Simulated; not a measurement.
A set of 12 reactions (redistribution), with CCSD(T)/CBS values in kJ/mol:

```
                                                                                         reaction      ΔE
              `C[SiH2][SiH]([AlH2])Cl` + `[SiH3]C1CC1` → `C[SiH2]C1CC1` + `[AlH2][SiH]([SiH3])Cl`    -3.5
             `[Cl][InH][Cl]` + `[OH][AlH][SiH2][SeH]` → `[Cl][In]([Cl])[SeH]` + `[OH][AlH][SiH3]`   -43.9
                  `B[SiH](F)[SiH2]N` + `[NH2][GeH2][NH2]` → `B[SiH2]F` + `N[SiH2][NH][GeH2][NH2]`   -86.9
    `[NH2][Al]([NH2])[F]` + `[SiH3][NH][AlH][Cl]` → `[NH2][Al]([F])[NH][SiH3]` + `[NH2][AlH][Cl]`    -6.0
                      `CO[SiH](N)[SiH3]` + `[SiH3]O[AsH2]` → `N[SiH]([SiH3])O[SiH3]` + `CO[AsH2]`   -22.3
              `CO[Si](F)(Cl)SC` + `[Cl][In]([Cl])[Br]` → `CS[Si](F)(Cl)Cl` + `C[O][In]([Cl])[Br]`   100.7
          `C[SiH2][SiH]([AlH2])Cl` + `C/N=C\[SiH3]` → `[AlH2]/[N]=C\[SiH3]` + `C[SiH2][SiH](C)Cl`  -144.7
                       `C[Se][AlH][F]` + `N/C=C/[SiH2]Cl` → `N/C=[CH]/[AlH][F]` + `C[Se][SiH2]Cl`    41.7
            `[NH2][Al]([NH2])[F]` + `C#[C][GeH2][OH]` → `C#[C][Al]([NH2])[F]` + `[NH2][GeH2][OH]`    29.0
                     `NB[SeH]` + `C=[CH][Al]([CH3])[CH3]` → `C=CB[SeH]` + `[CH3][Al]([CH3])[NH2]`    -3.2
                                    `F[SiH2][GaH2]` + `P[SiH2]Cl` → `P[SiH2][GaH2]` + `F[SiH2]Cl`   -25.8
`[Cl][InH][Cl]` + `CC[N](C)[Hf]([OH])([OH])[F]` → `CC[N](C)[InH][Cl]` + `[OH][Hf]([OH])([F])[Cl]`    -9.6
```

Isolated molecules relaxed with PBE0-D4/def2-TZVP; ΔE leaves out vibrations. CCSD(T)/CBS adds triple-zeta CCSD(T) − MP2 to the extrapolated MP2 energy (def2 sets, frozen cores). This one scheme is used for every species. Double bonds are as drawn, so ΔE can hold a change between cis and trans. Functionals use def2-TZVPP. B3LYP here is the variant with VWN-RPA as its local correlation; programs differ in this. def2 core potentials past Kr. For As, Br, Ga, Ge, Hf, In, Se outer-core shells are correlated without core-valence functions, which leaves a few kJ/mol of doubt a bond. Scalar relativity is left out up to krypton. Each species was taken in one conformer, which may not be the lowest.

(1) Give the mean, mean absolute and largest difference (level minus CCSD(T)/CBS, kJ/mol) for: PBE-D4, r2SCAN-D4, B3LYP-D4, B2PLYP, PBE, r2SCAN, PBE0, HF/def2-TZVPP, MP2/def2-TZVPP, CCSD/def2-TZVPP, CCSD(T)/def2-TZVPP, HF/def2-QZVPP, MP2/def2-QZVPP, HF/CBS(def2). (An estimate is asked.)

The largest T1 diagnostic in the set is 0.015, for `[AlH2]/[N]=C\[SiH3]` (customary mark 0.02).

CCSD(T)/CBS is a level of theory with its own doubt, and the functionals carry their triple-zeta basis error, so these figures describe this set and don't rank the functionals.

## Answers

(1) The calculation gave: 
```csv
level,mean,mean absolute,largest
PBE-D4,3.6,6.8,28.1
r2SCAN-D4,1.2,2.6,12.1
B3LYP-D4,1.3,2.8,7.6
B2PLYP,-0.1,1.9,-7.6
PBE,3.6,6.7,28.9
r2SCAN,1.2,2.6,12.5
PBE0,4.2,4.7,19.1
HF/def2-TZVPP,1.9,7.9,33.9
MP2/def2-TZVPP,-1.6,2.6,-10.4
CCSD/def2-TZVPP,1.3,2.3,8.6
CCSD(T)/def2-TZVPP,0.8,1.5,5.5
HF/def2-QZVPP,1.7,7.9,33.8
MP2/def2-QZVPP,-2.1,2.6,-11.7
HF/CBS(def2),1.7,7.9,33.8
```

Wall times of runs on species here (4 to 18 atoms): PBE-D4/def2-TZVPP single point (45 runs), 0.9 to 14 s each on 2 to 4 threads, plus one NVIDIA H100 GPU for 7 of the runs; B3LYP-D4/def2-TZVPP single point (45 runs), 1.6 to 15 s each on 2 to 4 threads, plus one NVIDIA H100 GPU for 7 of the runs; r2SCAN-D4/def2-TZVPP single point (45 runs), 1.7 to 15 s each on 2 to 4 threads, plus one NVIDIA H100 GPU for 7 of the runs; CCSD(T)/def2-QZVPP single point (2 runs), 14 to 22 s each on one NVIDIA H100 GPU, with 2 threads; PBE0-D4/def2-TZVP relaxation (45 runs), 6.5 s to 3.1 min each on 2 to 4 threads, plus one NVIDIA H100 GPU for 8 of the runs; PBE0-D4/def2-TZVP vibrational analysis (33 runs), 21 s to 4.3 min each on 2 to 4 threads, plus one NVIDIA H100 GPU for one of the runs. They ran on various AMD EPYC, Arm Neoverse and Intel Xeon processors (where recorded). Some hosts and some GPUs were shared, so the times are rough. The program was a development build.
